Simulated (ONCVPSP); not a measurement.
**PBEsol ONCV dataset for Os (Z = 76), scalar-relativistic all-electron reference.**

Os, optimised norm-conserving Vanderbilt (ONCV), made with ONCVPSP 4.0.1 (PBEsol, scalar-relativistic). Core [Xe] 4f14, reference 5d6 6s2. Waves: 6s: rc 2.70 bohr, ncon 4, nbas 7, qcut 1.9 1/bohr, local; p scattering state at 0.44 Ha: rc 2.40 bohr, ncon 3, nbas 8, qcut 2.9 1/bohr, 2 projectors, debl 2.7 Ha; 5d: rc 2.60 bohr, ncon 4, nbas 9, qcut 4.8 1/bohr, 2 projectors, debl 3.8 Ha. Local part: the s channel. Core correction: Teter function, fcfact 2.25, rcfact 1.75.

All-electron outer shells of the reference configuration (PBEsol, scalar-relativistic, ld1.x):

| shell | level (eV) | outermost node (bohr) | outermost maximum (bohr) |
| --- | --- | --- | --- |
| 5p | -50.86 | 0.55 | 1.03 |
| 5d | -6.29 | 0.60 | 1.36 |
| 6s | -6.19 | 1.20 | 2.48 |

Q: Does the generator finish with these settings?

A: No. ONCVPSP 4.0.1 stopped with "test_data: rc < rc(lloc) for l = 1. Not allowed.": the input breaks a rule of the program: no channel may have a smaller radius than the local channel.

Timing: the ONCVPSP run behind this lasted 0.01 s of wall time on one thread (processor not recorded).
